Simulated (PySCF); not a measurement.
Mg(Br)(OMe) (CH3BrMgO), SMILES C[O][Mg][Br]. Heavy atoms are numbered as in [Mg:1]([Br:2])[O:3][CH3:4]. Hydrogens are named by the atom that carries them.

Geometry: PBE-D3(BJ)/def2-SVP. The structure was generated by enumeration; whether it is a known compound was not checked. The values are those of a single conformer.

Computed with PBE/def2-TZVPD run with PySCF.

Mulliken values depend strongly on the basis, most of all with diffuse functions as here. ESP charges are fitted to the potential on shells at 1.4 to 2.0 van der Waals radii. Atomic charges (e), one atom of each kind:

```csv
atom,IAO,ESP fit,Mulliken,meta-Löwdin
Mg1,1.62,0.76,1.10,1.53
Br2,-0.76,…,-0.52,-0.72
O3,-1.03,-0.31,-0.70,-0.96
C4 (CH3),-0.18,…,-0.39,-0.12
H on C4,0.12,…,0.17,0.09
```

Problem. Some entries are withheld; supply them. (Estimate from the structure and the level; the computed values follow.)

Solution. 
- Br2, ESP fit: -0.38
- C4 (CH3), ESP fit: -0.50
- H on C4, ESP fit: 0.15
